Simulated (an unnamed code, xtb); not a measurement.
One start relaxed at several levels (xtb for GFN2-xTB, else the unnamed code in def2-TZVP; the unnamed code runs restricted): SiCl3(OH), start shape: trigonal monopyramidal, O at the apex.

```xyz
6

Si    -0.2154    -0.3324    -0.5623
O      0.3443     0.8539     0.6865
H      0.5173     0.4757     1.5627
Cl    -0.3304     1.2710    -2.0340
Cl    -1.9502    -0.8089     0.6679
Cl     1.6345    -1.4593    -0.3208
```
Charge 0, spin multiplicity 1.

Bonds are judged by distance (1.2 times the sum of covalent radii, 1.32 for bridging hydrogen, 1.5 where pieces are held stiffly; atoms across a flat four-ring of two O, N, S or halogen bridges, and doubly bridged s-block atoms, are not joined).

| level | first stationary point | lowering from it (kcal/mol) | final structure | point group | Cl–Si bonds (Å) | O–Si bonds (Å) | O–H bonds (Å) | lowest mode (cm⁻¹) | rough cost (core-s, shared machine) |
|---|---|---|---|---|---|---|---|---|---|
| GFN2-xTB | minimum | 0.0 | same bonds, tetrahedral | Cs | 1.993 to 2.017 | 1.618 | 0.956 | 121 | - |
| PBE | minimum | 0.0 | same bonds, tetrahedral | Cs | 2.034 to 2.049 | 1.636 | 0.971 | 119 | 100 |
| B3LYP (VWN5) | minimum | 0.0 | same bonds, tetrahedral | Cs | 2.030 to 2.046 | 1.622 | 0.962 | 124 | 300 |
